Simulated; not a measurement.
A set of 12 reactions (substitution), with CCSD(T)/CBS values in kJ/mol:

```json
{"reaction": "`[NH2][GaH][CH2]Cl` + `[SiH3][TeH]` → `[SiH3][Te]CCl` + `[NH2][GaH2]`", "ΔE": "32.5"}
{"reaction": "`BC(=C)CI` + HCl → `ClCI` + `BC=C`", "ΔE": "54.2"}
{"reaction": "`CCC(C)O` + `C=C(N)I` → `C=C(I)NC` + `CCCO`", "ΔE": "37.1"}
{"reaction": "`C=C(O)F` + H₂S → `C=C(O)S` + H–F", "ΔE": "-21.6"}
{"reaction": "`CB(O)S` + `O[AsH][SiH3]` → `CO[AsH][SiH3]` + `OBS`", "ΔE": "100.6"}
{"reaction": "`N#COCO` + `NBCl` → `OCNBCl` + `N#CO`", "ΔE": "3.4"}
{"reaction": "`C=NC(C)O` + `C[NH][AlH2]` → `C[N](C)[AlH2]` + `C=NCO`", "ΔE": "49.7"}
{"reaction": "`CC[O][SnH]([CH3])[F]` + `C=C(O)Cl` → `C=C(Cl)OCC` + `[CH3][SnH]([OH])[F]`", "ΔE": "-14.9"}
{"reaction": "`CCC(F)(F)F` + `[SH][SnH3]` → `C[S][SnH3]` + `CC(F)(F)F`", "ΔE": "16.6"}
{"reaction": "`CC(C)[O][Sn][O]C(C)C` + `C[O][In]([OH])[OH]` → `C[O][In]([OH])[O]C(C)C` + `CC(C)[O][Sn][OH]`", "ΔE": "7.6"}
{"reaction": "`CB(C)C=O` + `[OH][SnH]([OH])[OH]` → `C[O][SnH]([OH])[OH]` + `CBC=O`", "ΔE": "113.9"}
{"reaction": "`CC(I)CI` + `O[SiH3]` → `[SiH3]OCI` + `CCI`", "ΔE": "64.8"}
```

Isolated molecules relaxed with PBE0-D4/def2-TZVP; ΔE leaves out vibrations. CCSD(T)/CBS adds triple-zeta CCSD(T) − MP2 to the extrapolated MP2 energy (def2 sets, frozen cores). This one scheme is used for every species. DFT in def2-TZVPP. Elements past krypton have def2 core potentials. For As, Ga, I, In, Sn, Te outer-core shells are correlated without core-valence functions, which leaves a few kJ/mol of doubt a bond. Scalar relativity is left out up to krypton. Each species was taken in one conformer, which may not be the lowest.

(1) Give the mean, mean absolute and largest difference (level minus CCSD(T)/CBS, kJ/mol) for: PBE-D4, r2SCAN-D4, PBE0-D4, ωB97X-V, ωB97M-V, PBE, r2SCAN, PBE0, MP2/def2-TZVPP, SCS-MP2/def2-TZVPP, CCSD/def2-TZVPP, HF/def2-QZVPP, MP2/CBS(def2), CCSD/CBS(def2). (Best estimate.)

The largest T1 diagnostic in the set is 0.017, for `C[O][In]([OH])[OH]` (customary mark 0.02).

CCSD(T)/CBS is a level of theory with its own doubt, and the functionals carry their triple-zeta basis error, so these figures describe this set and don't rank the functionals.

## Answers

(1) The calculation gave: 
```
             level  mean  mean absolute  largest
            PBE-D4  -2.5            4.7    -15.3
         r2SCAN-D4   0.6            4.0     16.8
           PBE0-D4  -0.5            3.1    -11.0
           ωB97X-V  -0.5            5.0     19.2
           ωB97M-V   0.6            3.4     16.7
               PBE  -2.5            5.8    -19.2
            r2SCAN   0.6            4.5     18.0
              PBE0  -0.5            4.4     14.7
    MP2/def2-TZVPP   1.2            2.8      8.8
SCS-MP2/def2-TZVPP  -0.4            2.5     -5.2
   CCSD/def2-TZVPP   1.2            3.5     12.4
     HF/def2-QZVPP  -0.1           11.1     35.5
     MP2/CBS(def2)   0.5            4.4    -11.8
    CCSD/CBS(def2)   0.6            1.2      4.8
```

Wall times of runs on species here (2 to 23 atoms): PBE-D4/def2-TZVPP single point (48 runs), 0.2 to 19 s each on 2 to 4 threads, plus one NVIDIA H100 GPU for 6 of the runs; r2SCAN-D4/def2-TZVPP single point (48 runs), 0.45 to 20 s each on 2 to 4 threads, plus one NVIDIA H100 GPU for 6 of the runs; wB97X-V/def2-TZVPP single point (48 runs), 0.4 to 22 s each on 2 to 4 threads, plus one NVIDIA H100 GPU for 6 of the runs; CCSD(T)/def2-QZVPP single point (6 runs), 0.75 to 34 s each on 2 to 4 threads, plus one NVIDIA H100 GPU for 2 of the runs; PBE0-D4/def2-TZVP relaxation (48 runs), 0.6 s to 3.5 min each on 2 to 4 threads, plus one NVIDIA H100 GPU for 8 of the runs; PBE0-D4/def2-TZVP vibrational analysis (37 runs), 1.2 s to 13 min each on 2 to 4 threads, plus one NVIDIA H100 GPU for 2 of the runs. They ran on various AMD EPYC, Arm Neoverse and Intel Xeon processors (where recorded). Some hosts and some GPUs were shared, so the times are rough. The program was a development build.
